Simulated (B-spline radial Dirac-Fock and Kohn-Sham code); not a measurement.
Relativistic shifts of the levels of Np⁶⁹⁺

System: the Np⁶⁹⁺ ion, configuration [Ar] 3d6.

Both columns are ΔSCF binding energies of the configuration average from a radial finite-basis atomic code: non-relativistic Hartree-Fock with a point nucleus, and Dirac-Fock with a finite nucleus and the Coulomb interaction alone, averaged over the two j levels with weights 2j+1.

```tsv
shell	Hartree-Fock (eV)	Dirac-Fock (eV)	shift (eV)	shift (%)
1s	108383.1	124641.1	+16258.02	+15.00
2s	22975.7	27597.9	+4622.14	+20.12
2p	22405.1	24084.2	+1679.09	+7.49
3s	9007.7	10357.0	+1349.34	+14.98
3p	8747.7	9330.6	+582.92	+6.66
3d	8333.0	8404.6	+71.57	+0.86
```

Relativity binds 1s, 2s, 2p, 3s, 3p, 3d more strongly, among those listed most of all 2s in relative terms.

Values without a named source are computed, but for edge energies of neutral atoms, which are taken from tables.
